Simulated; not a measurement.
Q: Charge is removed step by step from the 4p (averaged over the sub-levels emptied) level of the silver ion Ag2+, starting from [Kr] 4d9. Calculated with a radial shooting solver on a logarithmic mesh with Libxc functionals: Dirac Kohn-Sham, PBEsol, spin-unpolarised, spherical densities, finite nucleus; open shells are shared between the two j in proportion to 2j + 1; Fermi nuclear charge, rms radius 4.5454 fm. At the starting occupation the eigenvalue is -80.988 eV. Estimate the energy to remove one whole electron from this level, the eigenvalue at the end, and how far E(n) bends from a straight line.

A: Delta-SCF 89.478 eV; final eigenvalue -98.216 eV; the deviation from the straight line is -2.155 eV at 0.5 electron removed, the largest on the grid computed. Slater's transition state (half an electron removed) gives 89.416 eV. Integrating minus the eigenvalue over the occupation (Janak's theorem) gives 89.478 eV. The mean slope of the eigenvalue, de/dn, is 17.2 eV per electron.

Run times: 11 timed runs behind this needed 0.1 s of wall time each, on one thread (processor not recorded).
